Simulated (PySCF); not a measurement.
Spin–spin coupling constants

Molfile (atoms numbered from 1):
```
C2H7GeN3Si
     RDKit          3D

 14 14  0  0  0  0  0  0  0  0999 V2000
    3.2210    0.1473    0.7854 Si  0  0  0  0  0  4  0  0  0  0  0  0
    1.4004   -0.2040    0.5650 C   0  0  0  0  0  0  0  0  0  0  0  0
    0.3291    0.6418    0.3472 C   0  0  0  0  0  0  0  0  0  0  0  0
   -0.7527   -0.1716    0.2826 N   0  0  0  0  0  0  0  0  0  0  0  0
   -2.5823    0.1723   -0.0050 Ge  0  0  0  0  0  4  0  0  0  0  0  0
   -0.3744   -1.4502    0.4491 N   0  0  0  0  0  0  0  0  0  0  0  0
    0.8980   -1.4782    0.6188 N   0  0  0  0  0  0  0  0  0  0  0  0
    3.4390    1.6145    0.5978 H   0  0  0  0  0  0  0  0  0  0  0  0
    4.0286   -0.6014   -0.2210 H   0  0  0  0  0  0  0  0  0  0  0  0
    3.6721   -0.2380    2.1550 H   0  0  0  0  0  0  0  0  0  0  0  0
    0.2618    1.7217    0.2390 H   0  0  0  0  0  0  0  0  0  0  0  0
   -2.9645   -0.4916   -1.3290 H   0  0  0  0  0  0  0  0  0  0  0  0
   -2.6705    1.7016   -0.0723 H   0  0  0  0  0  0  0  0  0  0  0  0
   -3.3375   -0.4090    1.1902 H   0  0  0  0  0  0  0  0  0  0  0  0
  1  2  1  0
  2  3  2  0
  3  4  1  0
  4  5  1  0
  4  6  1  0
  6  7  2  0
  7  2  1  0
  1  8  1  0
  1  9  1  0
  1 10  1  0
  3 11  1  0
  5 12  1  0
  5 13  1  0
  5 14  1  0
M  END
```

Couplings: B3LYP/pcJ-1 (pcSseg-1 on Ge) (spin–dipole term only in couplings to heteroatoms) in PySCF, geometry PBE0-D3(BJ)/def2-SVP; gas phase, one conformer, non-relativistic. Couplings are averaged over pairs made equivalent by symmetry, fast rotation or ring inversion, so a value needn't be that of the named pair in this geometry, while other rotamers aren't included; one pair stands for each set, and the list holds a selection of those of at least 0.8 Hz over up to four bonds.

Isotopes: $^{29}$Si, $^{1}$H, $^{13}$C, $^{15}$N.

```json
{"pair": "Si1, C2", "bonds": "1", "J (Hz)": "?"}
{"pair": "Si1, H8", "bonds": "1", "J (Hz)": "?"}
{"pair": "C2, C3", "bonds": "1", "J (Hz)": "?"}
{"pair": "C2, N7", "bonds": "1", "J (Hz)": "?"}
{"pair": "C3, N4", "bonds": "1", "J (Hz)": "-8.9"}
{"pair": "C3, H11", "bonds": "1", "J (Hz)": "202.4"}
{"pair": "N4, N6", "bonds": "1", "J (Hz)": "-18.9"}
{"pair": "N6, N7", "bonds": "1", "J (Hz)": "-19.1"}
{"pair": "Si1, C3", "bonds": "2", "J (Hz)": "?"}
{"pair": "Si1, N7", "bonds": "2", "J (Hz)": "11.3"}
{"pair": "C2, N4", "bonds": "2", "J (Hz)": "-8.7"}
{"pair": "C2, N6", "bonds": "2", "J (Hz)": "3.3"}
{"pair": "C2, H11", "bonds": "2", "J (Hz)": "?"}
{"pair": "C3, N7", "bonds": "2", "J (Hz)": "1.1"}
{"pair": "N4, N7", "bonds": "2", "J (Hz)": "-1.5"}
{"pair": "N4, H11", "bonds": "2", "J (Hz)": "-8.3"}
{"pair": "N4, H12", "bonds": "2", "J (Hz)": "-4.8"}
{"pair": "H8, H9", "bonds": "2", "J (Hz)": "5.4"}
{"pair": "H12, H13", "bonds": "2", "J (Hz)": "?"}
{"pair": "Si1, N4", "bonds": "3", "J (Hz)": "1.6"}
{"pair": "Si1, N6", "bonds": "3", "J (Hz)": "2.3"}
{"pair": "C3, H8", "bonds": "3", "J (Hz)": "2.7"}
{"pair": "C3, H12", "bonds": "3", "J (Hz)": "1.0"}
{"pair": "N6, H12", "bonds": "3", "J (Hz)": "?"}
{"pair": "N7, H8", "bonds": "3", "J (Hz)": "-1.7"}
{"pair": "N7, H11", "bonds": "3", "J (Hz)": "-1.5"}
```

Question: Estimate the withheld couplings, with signs.

Answer: 
- $^{1}J$(Si1,C2) = -90.8 Hz (bond length 1.867 Å)
- $^{1}J$(Si1,H8) = -219.5 Hz (mean over equivalent pairs that range from -228.2 to -203.9 Hz in this conformer)
- $^{1}J$(C2,C3) = 60.3 Hz (bond length 1.382 Å)
- $^{1}J$(C2,N7) = 12.9 Hz (bond length 1.371 Å)
- $^{2}J$(Si1,C3) = -15.7 Hz (angle at C2 131°)
- $^{2}J$(C2,H11) = 14.2 Hz (angle at C3 132°)
- $^{2}J$(H12,H13) = 20.2 Hz (mean over equivalent pairs that range from 17.7 to 24.6 Hz in this conformer)
- $^{3}J$(N6,H12) = -1.6 Hz (mean over equivalent pairs that range from -4.4 to -0.2 Hz in this conformer)

Relativistic effects of the heavier atoms present are left out.

Cost: the PySCF run behind this (14 atoms in its input) took 3.1 min on one thread of Arm Neoverse V1, with a peak memory of 1.2 GiB. The host was shared with other jobs.
